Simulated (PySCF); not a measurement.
**Distorted geometries of Gd(CH3)3**

Gd(CH3)3 (singlet in the valence; each metal's 4f electrons, 7 of them, lie in its core potential, out of spins and levels). PySCF 2.14.0, RKS TPSS, Gd lcecp-1-SVP with ECP53, C def2-SVP, H def2-SVP; non-relativistic Hamiltonian with scalar-relativistic core potentials where named; density fitting; no spin-orbit coupling. Relaxed geometry:

```xyz
13

Gd    0.0000    0.0000    0.8321
C     2.2407    0.0005   -0.0463
H     2.3393    0.7158   -0.8921
H     3.0180    0.2951    0.6954
H     2.5428   -0.9955   -0.4380
C    -1.1208    1.9402   -0.0463
H    -1.7896    1.6680   -0.8921
H    -1.7646    2.4661    0.6954
H    -0.4092    2.6999   -0.4380
C    -1.1199   -1.9407   -0.0463
H    -0.5497   -2.3838   -0.8921
H    -1.2534   -2.7612    0.6954
H    -2.1335   -1.7043   -0.4380
```

Question: Order these distorted geometries by energy above the relaxed one, lowest first.
A.
```xyz
13

Gd   -0.0303   -0.0017    0.7677
C     2.1912    0.0268   -0.0108
H     2.3481    0.7365   -0.9357
H     3.0440    0.3162    0.7112
H     2.6173   -1.0284   -0.4991
C    -1.1198    1.9633   -0.0548
H    -1.7443    1.6541   -0.8765
H    -1.7907    2.4794    0.7826
H    -0.3898    2.6760   -0.3778
C    -1.1412   -1.9337   -0.0672
H    -0.5710   -2.4080   -0.8982
H    -1.2303   -2.7255    0.6811
H    -2.1833   -1.7549   -0.4333
```
B.
```xyz
13

Gd    0.3114   -0.0299    0.7240
C     2.2994   -0.1426   -0.2047
H     2.4674    0.6604   -0.7622
H     2.9912   -0.0113    0.7963
H     2.5268   -0.7612   -0.3796
C    -1.0910    1.9830   -0.0573
H    -1.7719    1.7379   -0.8426
H    -1.8198    2.4907    0.7458
H    -0.4438    2.6403   -0.4245
C    -1.0576   -1.7665    0.0204
H    -0.4496   -2.3174   -1.0064
H    -1.6237   -2.9145    0.4019
H    -2.3388   -1.5688   -0.2221
```
C.
```xyz
13

Gd   -0.1949    0.1342    0.6023
C     2.0099    0.1901   -0.2162
H     2.5633    0.2947   -1.1324
H     2.8983    0.1764    0.6836
H     2.5583   -0.9383   -0.5121
C    -1.0045    1.7718    0.0532
H    -1.9214    1.8531   -0.6673
H    -1.4663    2.6715    1.0591
H    -0.4979    2.7648   -0.3341
C    -1.1444   -1.8164   -0.0978
H    -0.6271   -2.5732   -0.9463
H    -1.1474   -2.7649    0.6322
H    -2.0259   -1.7637   -0.3351
```

Answer: A (0.46 eV), C (6.29 eV), B (10.71 eV).

Question: Which forces (eV/Å) act in the one that lies 6.29 eV up?

Answer: 
```
Gd    5.78  -8.32   4.26
C     4.03  -3.92   1.70
H     0.57   2.34  -1.23
H    -1.91   1.00  -1.77
H    -2.29   0.73   1.22
C    -6.75  14.30  -2.40
H     0.73  -0.44   0.89
H     0.83  -2.91  -2.04
H     0.18  -1.74   0.03
C    10.66  -5.80   1.57
H    -0.95   2.29   1.24
H    -0.01   1.85  -0.25
H   -10.88   0.63  -3.22
```
Forces carry noise of the integration grid, about 0.01 to 0.03 eV/Å.

No frequency check is given that shows the relaxed geometry to be a minimum. An lcecp potential fixes the number of 4f electrons, so in runs with it no electron can move into or out of that shell.

Time and hardware: 4 timed runs behind this (inputs of 13 atoms) took 16 s to 4 min of wall time each, on 2 threads of Arm Neoverse N1. The hosts were shared, so the times are rough.
